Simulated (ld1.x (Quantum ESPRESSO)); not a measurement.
Co TM semilocal: all-electron and pseudo phase curves

| Item | Value |
| --- | --- |
| Element | cobalt (Co) |
| Generator | ld1.x (Quantum ESPRESSO) 7.5 |
| Type | norm-conserving Troullier–Martins (semilocal form) |
| Functional | LDA (PZ) |
| Relativity | scalar-relativistic |
| Frozen core | [Ne] 3s2 |
| Valence charge | 15 |
| Reference configuration | 3p6 3d7 4s2 4p0 |
| Partial waves | 3p (bound): rc 1.05 bohr; 3d (bound): rc 1.55 bohr; 4s (bound): rc 1.85 bohr |
| Local potential | the s channel |
| Core correction | Bessel-smoothed model core, default radius (core density twice the valence density) |

The phase is arctan(r·u′/u) with u = r·R(r), unwrapped; energies in Ry, scanned from -7 to 5 Ry. A pole is an energy at which the radial function vanishes at the test radius. The pseudo phase is shifted by a multiple of π to meet the all-electron one at the reference energy, and phase errors are pseudo minus all-electron; the curves can meet again beyond the range given. Levels narrower than the energy grid can be missing from the lists of poles.

| channel | radius (bohr) | reference energy (Ry) | poles, all-electron | poles, pseudo | unbroken range about the reference energy with phases within 0.05 rad | phase error 1 Ry above the reference energy (rad) |
| --- | --- | --- | --- | --- | --- | --- |
| s | 2.01 | -0.42 | 4.30 | 3.35 | below 2.8 | -0.024 |
| p | 2.01 | -4.82 | -4.72 | -4.72 | the whole range | -0.000 |
| d | 2.01 | -0.62 | -0.27 | -0.26 | below 1.5 | +0.014 |

Phases in the d channel:

```json
{"E (Ry)": "-7.00", "all-electron": "1.385", "pseudo": "1.386"}
{"E (Ry)": "-6.74", "all-electron": "1.382", "pseudo": "1.382"}
{"E (Ry)": "-6.48", "all-electron": "1.378", "pseudo": "1.379"}
{"E (Ry)": "-6.22", "all-electron": "1.374", "pseudo": "1.375"}
{"E (Ry)": "-5.96", "all-electron": "1.370", "pseudo": "1.371"}
{"E (Ry)": "-5.70", "all-electron": "1.365", "pseudo": "1.366"}
{"E (Ry)": "-5.44", "all-electron": "1.361", "pseudo": "1.361"}
{"E (Ry)": "-5.18", "all-electron": "1.355", "pseudo": "1.356"}
{"E (Ry)": "-4.92", "all-electron": "1.350", "pseudo": "1.351"}
{"E (Ry)": "-4.66", "all-electron": "1.344", "pseudo": "1.345"}
{"E (Ry)": "-4.40", "all-electron": "1.337", "pseudo": "1.338"}
{"E (Ry)": "-4.14", "all-electron": "1.329", "pseudo": "1.331"}
{"E (Ry)": "-3.88", "all-electron": "1.321", "pseudo": "1.323"}
{"E (Ry)": "-3.62", "all-electron": "1.312", "pseudo": "1.314"}
{"E (Ry)": "-3.36", "all-electron": "1.302", "pseudo": "1.304"}
{"E (Ry)": "-3.10", "all-electron": "1.289", "pseudo": "1.292"}
{"E (Ry)": "-2.84", "all-electron": "1.275", "pseudo": "1.278"}
{"E (Ry)": "-2.58", "all-electron": "1.258", "pseudo": "1.261"}
{"E (Ry)": "-2.32", "all-electron": "1.236", "pseudo": "1.240"}
{"E (Ry)": "-2.06", "all-electron": "1.208", "pseudo": "1.213"}
{"E (Ry)": "-1.80", "all-electron": "1.170", "pseudo": "1.175"}
{"E (Ry)": "-1.54", "all-electron": "1.110", "pseudo": "1.116"}
{"E (Ry)": "-1.28", "all-electron": "1.000", "pseudo": "1.008"}
{"E (Ry)": "-1.02", "all-electron": "0.721", "pseudo": "0.733"}
{"E (Ry)": "-0.76", "all-electron": "-0.351", "pseudo": "-0.346"}
{"E (Ry)": "-0.50", "all-electron": "-1.331", "pseudo": "-1.330"}
{"E (Ry)": "-0.24", "all-electron": "-1.589", "pseudo": "-1.584"}
{"E (Ry)": "0.02", "all-electron": "-1.701", "pseudo": "-1.692"}
{"E (Ry)": "0.28", "all-electron": "-1.770", "pseudo": "-1.758"}
{"E (Ry)": "0.54", "all-electron": "-1.825", "pseudo": "-1.808"}
{"E (Ry)": "0.80", "all-electron": "-1.873", "pseudo": "-1.851"}
{"E (Ry)": "1.06", "all-electron": "-1.923", "pseudo": "-1.893"}
{"E (Ry)": "1.32", "all-electron": "-1.978", "pseudo": "-1.937"}
{"E (Ry)": "1.58", "all-electron": "-2.042", "pseudo": "-1.986"}
{"E (Ry)": "1.84", "all-electron": "-2.122", "pseudo": "-2.044"}
{"E (Ry)": "2.10", "all-electron": "-2.227", "pseudo": "-2.114"}
{"E (Ry)": "2.36", "all-electron": "-2.371", "pseudo": "-2.203"}
{"E (Ry)": "2.62", "all-electron": "-2.575", "pseudo": "-2.319"}
{"E (Ry)": "2.88", "all-electron": "-2.861", "pseudo": "-2.477"}
{"E (Ry)": "3.14", "all-electron": "-3.219", "pseudo": "-2.692"}
{"E (Ry)": "3.40", "all-electron": "-3.578", "pseudo": "-2.972"}
{"E (Ry)": "3.66", "all-electron": "-3.867", "pseudo": "-3.294"}
{"E (Ry)": "3.92", "all-electron": "-4.073", "pseudo": "-3.601"}
{"E (Ry)": "4.18", "all-electron": "-4.217", "pseudo": "-3.850"}
{"E (Ry)": "4.44", "all-electron": "-4.321", "pseudo": "-4.035"}
{"E (Ry)": "4.70", "all-electron": "-4.397", "pseudo": "-4.170"}
{"E (Ry)": "4.96", "all-electron": "-4.456", "pseudo": "-4.270"}
```

The run behind this took 1.3 s on one thread (processor not recorded).
